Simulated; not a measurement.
Valence configurations of the curium ion Cm+ (all share [Rn]). Method: scalar-relativistic Kohn-Sham, r2SCAN, spin-polarised, spherical densities, finite nucleus; open shells are filled with parallel spins first (spin-orbit coupling, left out, can overturn this in heavy ions); meta-GGA in the generalised Kohn-Sham scheme; Fermi nuclear charge, rms radius 5.8153 fm; computed with a radial shooting solver on a logarithmic mesh with Libxc functionals. Energies are relative to 5f7 7s2; eigenvalues in eV for spin up.

| valence | E (eV) | moment (Bohr magnetons) | e(5f) | e(6d) | e(7p) | e(7s) |
|---|---|---|---|---|---|---|
| 5f7 7s2 | 0.000 | 7 | -16.633 | - | - | -10.781 |
| 5f8 7s1 | 0.170 | 7 | -10.882 | - | - | -9.656 |
| 5f7 6d1 7s1 | 0.227 | 9 | -14.971 | -8.481 | - | -10.602 |
| 5f7 6d0.5 7s1.5 | 0.371 | 8 | -15.840 | -8.819 | - | -10.739 |
| 5f7 7s1 7p1 | 3.210 | 9 | -17.915 | - | -7.127 | -12.109 |
| 5f9 | 4.108 | 5 | -6.387 | - | - | - |
| 5f6.5 7s2 7p0.5 | 6.068 | 7 | -20.215 | - | -6.860 | -12.014 |
| 5f7 7p2 | 8.089 | 9 | -19.351 | - | -7.761 | - |
| 5f6 6d1 7s2 | 8.869 | 7 | -20.679 | -10.599 | - | -11.628 |
| 5f5 7s2 7p2 | 32.531 | 7 | -31.139 | - | -9.170 | -15.391 |

NIST lists [Rn] 5f7 7s2 as the ground configuration; this level of theory agrees among the configurations tried. The energies are those of spherical high-spin densities, not of single terms.

Cost: 10 timed runs behind this took 0.38 to 0.46 s of wall time each (median 0.43 s), on one thread (processor not recorded).
